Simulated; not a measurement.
Exchange energies: the exact (Fock) value of the Kohn-Sham orbitals and density-functional approximations, as 100 (|E| - |E exact|)/|E exact|, negative where the magnitude is too small. Species: Cd2+ [Kr] 4d10; Se+ [Ar] 3d10 4s2 4p3. Calculated with a radial shooting solver on a logarithmic mesh with Libxc functionals: non-relativistic Kohn-Sham, PBE, spin-polarised, spherical densities, point nucleus. Every spin shell is full or empty, so the densities are truly spherical. Functionals are evaluated on that one density, not self-consistently.

functional           Cd2+       Se+
exact (hartree)  -148.488  -85.2109
LDA                 -4.95     -5.59
B88                 +0.01     +0.14
PBE                 -0.45     -0.34
revPBE              -0.30     -0.14
RPBE                -0.24     -0.06
PW91                -0.03     +0.10
PW86                -0.19     +0.15
OPTX                +1.19     +0.91
WC                  -0.89     -0.92
B86b                -0.02     +0.15
G96                 +0.33     +0.40
TPSS                -0.28     -0.01
r2SCAN              -0.10     +0.04
MS2                 -0.58     -0.35
MVS                 +0.08     +0.09

Cost: of two timed runs behind this, the shorter took 0.17 s of wall time and the longer 0.18 s, on one thread of Arm Neoverse V2. The hosts were shared with other jobs, which can slow a run.
